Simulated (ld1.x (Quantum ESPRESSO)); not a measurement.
# Pseudopotential generation for chromium (Cr): PAW, PBEsol, scalar-relativistic.

ld1.x (Quantum ESPRESSO) 7.5 input, shortened:

```
&input
   title='Cr', zed=24., rel=1, dft='PBESOL', iswitch=3,
   config='[Ar] 3d5 4s0.75 4p0.25'
 /
 &inputp
   pseudotype=3, lpaw=.true., tm=.true., lloc=-1, rcloc=2.00,
   nlcc=.true.,
   which_augfun='PSQ', rmatch_augfun_nc=.true.
 /
6
4S  1  0   0.75   0.00  1.70  2.10  0.0
4S  1  0   0.00   0.20  1.70  2.10  0.0
3P  2  1   6.00   0.00  1.80  1.95  0.0
4P  3  1   0.25   0.00  1.80  1.95  0.0
3D  3  2   5.00   0.00  1.95  2.05  0.0
3D  3  2   0.00   0.30  1.95  2.05  0.0
 &test
   configts(1)='3p6 3d5 4s0.75 4p0.25'
 /
```

All-electron outer shells of the reference configuration (PBEsol, scalar-relativistic, ld1.x):

```tsv
shell	level (eV)	outermost node (bohr)	outermost maximum (bohr)
2p	-560.63	–	0.20
3s	-74.14	0.36	0.78
3p	-45.71	0.33	0.80
4s	-4.27	1.12	2.74
3d	-3.29	–	0.84
4p	-1.17	1.25	3.85
```

Q: Is a potential produced?

A: No. ld1.x (Quantum ESPRESSO) 7.5 stopped with "find_q: problem finding q": no Bessel wave vectors were found for the pseudised augmentation function at its matching radius.

The run behind this lasted 0.17 s of wall time on one thread (processor not recorded).
